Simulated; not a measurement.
Gas-phase electronic energies from the program, PBE0-D4/def2-TZVP geometries. CCSD(T)/CBS is the MP2 limit (def2-TZVPP, def2-QZVPP) plus CCSD(T) − MP2 in def2-TZVPP, frozen cores. Functionals use def2-TZVPP. One conformer a species, not always the lowest.

Consider the cleavage of the Si–B bond: `CB(C)[SiH2]N` + `O[SiH2][SiH3]` → `N[SiH2]O[SiH2][SiH3]` + `CBC`.

CCSD(T)/CBS gives -1.68 eV.

Task: Another level gave -1.71 eV. Which?
A. r2SCAN/def2-TZVPP
B. PBE0/def2-TZVPP
C. B2PLYP/def2-TZVPP
D. PBE/def2-TZVPP

Result: C. B2PLYP -1.71, PBE -1.41, r2SCAN -1.63, PBE0 -1.51 eV.

Largest T1 diagnostic among the species: 0.012.

From PBE to PBE0 (25 % exact exchange), in def2-TZVPP and without D4, ΔE moves by −0.10 eV. In def2-TZVPP, CCSD(T) changes the Hartree–Fock value by +0.25 eV (the triples alone add +0.03 eV) and MP2 changes it by +0.17 eV. The D4 term adds −0.05 eV with B3LYP and −0.03 eV with PBE0; it sums over pairs of atoms, weighted by their polarisabilities, and B3LYP, whose exchange is more repulsive, gets the larger term.

B3LYP here is the variant with VWN-RPA as its local correlation; programs differ in this.

CCSD(T)/CBS has its own doubt, a few kJ/mol and more with outer-core shells, so smaller differences from it don't rank the levels.

Wall-clock times of runs on species here (9 to 15 atoms): PBE0-D4/def2-TZVPP single point (4 runs), 2.4 to 3.8 s each on 2 to 4 threads, plus one NVIDIA H100 GPU for one of the runs; PBE0-D4/def2-TZVP vibrational analysis (3 runs), 80 s to 3.1 min each on 2 to 4 threads. The processor was AMD EPYC 7R13 (where recorded). Some hosts and some GPUs were shared, so the times are rough. The program was a development build.
